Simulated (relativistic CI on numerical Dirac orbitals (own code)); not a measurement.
# Slater and spin-orbit integrals, Lv114+

Method of calculation: Dirac-Coulomb-Breit CI, orbitals from a KLI potential per configuration, model QED, unscaled Slater integrals (own radial code, finite nucleus).

Slater integrals F^k, G^k are unscaled and averaged over j, outside the closed core (none); ζ comes from projecting the Hamiltonian with its Breit term on Σ l·s of the shell.

- 1s.2s: G^0(1s,2s) = 1.4837e+06 cm⁻¹; <r>(1s) = 0.009063, <r^2>(1s) = 0.0001213, <r>(2s) = 0.03595, <r^2>(2s) = 0.001603 (bohr units).
- 1s.2p: G^1(1s,2p) = 1.0785e+06, ζ(2p) = 8.0247e+07 cm⁻¹; <r>(1s) = 0.009063, <r^2>(1s) = 0.0001212, <r>(2p) = 0.03584, <r^2>(2p) = 0.001638 (bohr units).
- 1s.3s: G^0(1s,3s) = 367820 cm⁻¹; <r>(1s) = 0.009057, <r^2>(1s) = 0.0001211, <r>(3s) = 0.08914, <r^2>(3s) = 0.009261 (bohr units).

Averages of the first 10 configurations, taken without configuration mixing, which lowers the lowest level and can move excited configurations by several eV; other configurations of the list can lie among them:

```tsv
Configuration	Parity	States	Average energy above the lowest level (eV)
1s2	even	1	3
1s.2s	even	4	170026
1s.2p	odd	12	179784
1s.3s	even	4	206225
1s.3p	odd	12	209122
1s.3d	even	20	211135
1s.4s	even	4	218163
1s.4p	odd	12	219354
1s.4d	even	20	220191
1s.4f	odd	28	220443
```

Timing: a run of the calculation behind this took 2 s of wall time on one thread (processor not recorded).
